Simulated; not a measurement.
Total energies of CoCl tetrafluorophthalocyanine (C₃₂H₁₂ClCoF₄N₈) from the program at PBE-D4/def2-SVP, gas phase (1 Eh = 27.2114 eV = 2625.5 kJ/mol). The reference geometry is relaxed at PBE-D4/def2-SVP.

| state | geometry | energy (Eh) |
| --- | --- | --- |
| charge 0 singlet | reference | -3902.79816 |
| charge 1 doublet | reference | -3902.55378 |
| charge -1 doublet | reference | -3902.90386 |
| charge 0 triplet | relaxed at PBE-D4/def2-SVP | -3902.78858 |
| charge 0 quintet | relaxed at PBE-D4/def2-SVP | -3902.76407 |

Single mean-field runs in def2-SVP are fitted with def2-universal-jkfit.

Task: Work out the vertical ionisation energy to the doublet.

Result: E(charge 1 doublet) − E(charge 0 singlet) = -3902.55378 − (-3902.79816) = 0.24438 Eh = 6.65 eV. For comparison, −ε of the highest occupied level is 5.18 eV at this level, 1.47 eV less.

Task: Work out the vertical electron affinity, to the doublet.

Result: E(charge 0 singlet) − E(charge -1 doublet) = -3902.79816 − (-3902.90386) = 0.10570 Eh = 2.88 eV. The basis lacks diffuse functions, which makes affinities too small.

Task: Give the fundamental gap IE − EA, the Mulliken electronegativity (IE + EA)/2 and the hardness (IE − EA)/2.

Result: From the values in Eh: IE − EA = 0.24438 − 0.10570 = 0.13868 Eh = 3.77 eV; (IE + EA)/2 = 4.76 eV; (IE − EA)/2 = 1.89 eV. The HOMO–LUMO gap of the same run is 0.55 eV, 3.22 eV smaller than the fundamental gap.

Task: Which of the charge 0 states is lowest, and how far above it are the others?

Result: The singlet. triplet: -3902.78858 − (-3902.79816) = 0.00958 Eh = 25.2 kJ/mol; quintet: -3902.76407 − (-3902.79816) = 0.03409 Eh = 89.5 kJ/mol.

The restricted singlet is unstable towards broken spin symmetry in Hartree–Fock (as tested in another run); at PBE-D4/def2-SVP this wasn't settled. At PBE-D4/def2-SVP the gap within one spin of the charge 0 triplet nearly closes, so an electron or hole may be smeared out by delocalisation error. At PBE-D4/def2-SVP the gap within one spin of the charge 0 quintet nearly closes, so an electron or hole may be smeared out by delocalisation error.

Timing: 5 timed runs behind this (PBE-D4/def2-SVP single point; inputs of 58 atoms) took 22 to 60 s of wall time each (median 35 s), on one NVIDIA H100 GPU, with 4 threads of AMD EPYC 7R13. Launch command: `dft run in.yaml --threads 4 --pin off --events-out ev --progress --plain --max-ram 66560MiB --backend cuda --devices 0, --max-vram 37GiB`. The hosts and some GPUs were shared, and the program was a development build.
